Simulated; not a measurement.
Coupled-cluster diagnostics for Cu(py)(NH2) (C5H7CuN2).

Geometry of the singlet (B3LYP-D4/def2-SVP):

```
atom    x (Å)    y (Å)    z (Å)
 Cu1   1.7071  -0.7640  -1.0811
  N2   0.1713  -0.0942  -0.1525
  C3  -0.1760   1.2063  -0.2372
  C4  -1.2819   1.7321   0.4243
  C5  -2.0676   0.8855   1.2096
  C6  -1.7102  -0.4618   1.2982
  C7  -0.5892  -0.9100   0.6058
  H8   0.4621   1.8376  -0.8594
  H9  -1.5189   2.7925   0.3208
 H10  -2.9424   1.2678   1.7405
 H11  -2.2916  -1.1651   1.8973
 H12  -0.2785  -1.9562   0.6518
 N13   3.1034  -1.4247  -2.0559
 H14   3.8506  -0.7336  -2.1752
 H15   3.5617  -2.2121  -1.5868
```

Correlated methods freeze 16 core orbitals.

**Question.** Estimate the CCSD(T) correlation energy, the shares of MP2 and (T), T1 and the reference's ⟨S²⟩ for: charge 0, singlet, own geometry in def2-SVP; and the rough time on 2 threads of AMD EPYC 7R13 on a shared host and a share (18 GiB) of an NVIDIA H100 80GB HBM3.

**Answer.** 
| state | basis | correlation (eV) | MP2 share (%) | (T) share (%) | T1 | ⟨S²⟩ (pure) | wall time | remarks |
| --- | --- | --- | --- | --- | --- | --- | --- | --- |
| charge 0, singlet, own geometry | def2-SVP | -37.743 | 95.8 | 4.3 | 0.022 | 0.00 (0.00) | 16 s | restricted SCF unstable |
Customary marks for T1 are 0.02 (closed shells), 0.045 (open shells) and about 0.05 (3d metals). T1 exceeds 0.02 in 1 of 1 rows and 0.045 in 0; the higher it lies, the less the single-reference result can be trusted.
